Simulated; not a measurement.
Stepwise reaction of `[CH3][Ge]([OH])([OH])[F]` with hydrogen fluoride, as a gas-phase model of exchange steps in deposition or etching. ΔE in kJ/mol; ΔG adds harmonic PBE0-D4 terms to CCSD(T)/CBS, at 1 bar.

Gas-phase electronic energies from the program, PBE0-D4/def2-TZVP geometries. CBS: MP2 limit from def2 TZ/QZ plus the TZ coupled-cluster correction, frozen cores. This one scheme is used for every species. Functionals use def2-TZVPP. B3LYP here is the variant with VWN-RPA as its local correlation; programs differ in this. For Ge outer-core shells are correlated without core-valence functions, which leaves a few kJ/mol of doubt a bond. Scalar relativity is left out up to krypton. Each species was taken in one conformer, which may not be the lowest.

```
step                                                          reaction  PBE-D4  B3LYP-D4  ωB97M-V  CCSD(T)/CBS  ΔG(400 K)
   2  `[CH3][Ge]([OH])([F])[F]` + H–F → `[CH3][Ge]([F])([F])[F]` + H₂O   -22.5     -23.4    -23.2        -19.5      -16.2
```

Question: Give the row of step 1, `[CH3][Ge]([OH])([OH])[F]` + H–F → `[CH3][Ge]([OH])([F])[F]` + H₂O. (Best estimate.)

Answer: the program gave:
```tsv
step	reaction	PBE-D4	B3LYP-D4	ωB97M-V	CCSD(T)/CBS	ΔG(400 K)
1	`[CH3][Ge]([OH])([OH])[F]` + H–F → `[CH3][Ge]([OH])([F])[F]` + H₂O	-31.1	-32.7	-32.3	-28.0	-28.4
```

Question: By hand: ΔE of the 2 steps together at CCSD(T)/CBS.

Answer: (-28.0) + (-19.5) = -47.5 kJ/mol, or -23.8 kJ/mol a step.

In ΔE each step is higher than the one before. All are downhill at CCSD(T)/CBS. ΔG lies between -28.4 and -16.2 kJ/mol a step. PBE-D4 differs from CCSD(T)/CBS by -3.1 to -3.0 kJ/mol a step. Isolated molecules leave out the surface, adducts and barriers. Largest T1 diagnostic: 0.012.

Wall times of runs on species here (2 to 10 atoms): PBE-D4/def2-TZVPP single point (5 runs), 0.2 to 1.9 s each; B3LYP-D4/def2-TZVPP single point (5 runs), 0.25 to 3.9 s each; PBE0-D4/def2-TZVP relaxation (5 runs), 0.76 to 30 s each; CCSD(T)/def2-TZVPP single point (5 runs), 0.25 s to 2.4 min each. They ran on 2 to 4 threads of AMD EPYC 9R45 or Intel Xeon 6975P-C (where recorded). Some hosts were shared with other jobs. The program was a development build.
